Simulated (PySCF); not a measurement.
Isomers of C5H9BO3, from PBE0-D3(BJ)/def2-SVP geometry optimisation, gas phase in PySCF 2.14.0. One conformer each, no zero-point energy, no frequencies.

Question: Which isomer lies lowest at this level?
A. `[CH3:1][CH2:2][O:3][C:4]1=[CH:5][O:6][BH2-:7][O+:8]=[CH:9]1` with C1–C2–O3–C4 178°, C2–O3–C4–C5 164°, C4–C5–O6–B7 -14°, C5–O6–B7–O8 43°, O6–B7–O8–C9 -45°, O3–C4–C9–O8 -178°: A = 4558, B = 910.9, C = 782.4 MHz, dipole 5.38 D
B. `[CH3:1][C:2](=[O:3])[C@@H:4]1[CH2:5][CH2:6][O:7][BH:8][O:9]1` with C1–C2–C4–C5 148°, C2–C4–C5–C6 -76°, C4–C5–C6–O7 -51°, C5–C6–O7–B8 27°, C6–O7–B8–O9 1°: A = 2699, B = 1443, C = 1161 MHz, dipole 0.89 D
C. `[CH3:1][O:2][CH2:3][C:4]1=[O+:5][BH2-:6][O:7][CH:8]=[CH:9]1` with C1–O2–C3–C4 -176°, O2–C3–C4–O5 -172°, C4–O5–B6–O7 -40°, O5–B6–O7–C8 39°, B6–O7–C8–C9 -14°, C3–C4–C9–C8 -164°: A = 4672, B = 898.0, C = 771.8 MHz, dipole 5.13 D
D. `[CH3:1][O:2][CH2:3][B@@H-:4]1[O:5][CH:6]=[CH:7][CH:8]=[O+:9]1` with C1–O2–C3–B4 -178°, O2–C3–B4–O5 58°, C3–B4–O5–C6 -92°, B4–O5–C6–C7 -12°, C6–C7–C8–O9 5°, C3–B4–O9–C8 92°: A = 2600, B = 1263, C = 1247 MHz, dipole 3.31 D

Answer: B. That is `CC(=O)[C@@H]1CCOBO1`, 48.8 kcal/mol below the next.

```csv
SMILES,mapped SMILES,E (Eh),relative (kcal/mol),relative (kJ/mol),dipole (D)
CC(=O)[C@@H]1CCOBO1,[CH3:1][C:2](=[O:3])[C@@H:4]1[CH2:5][CH2:6][O:7][BH:8][O:9]1,-445.74077,0.0,0.0,0.89
COC[B@@H-]1OC=CC=[O+]1,[CH3:1][O:2][CH2:3][B@@H-:4]1[O:5][CH:6]=[CH:7][CH:8]=[O+:9]1,-445.66307,48.8,204.0,3.31
COCC1=[O+][BH2-]OC=C1,[CH3:1][O:2][CH2:3][C:4]1=[O+:5][BH2-:6][O:7][CH:8]=[CH:9]1,-445.66010,50.6,211.8,5.13
CCOC1=CO[BH2-][O+]=C1,[CH3:1][CH2:2][O:3][C:4]1=[CH:5][O:6][BH2-:7][O+:8]=[CH:9]1,-445.65080,56.5,236.2,5.38
```

Cost: 4 timed runs behind this (PBE0-D3(BJ)/def2-SVP geometry optimisation; inputs of 18 atoms) took 2.5 to 10 min of wall time each, on one thread of Arm Neoverse N1 or Intel Xeon at 2.5 GHz. The hosts were shared with other jobs.
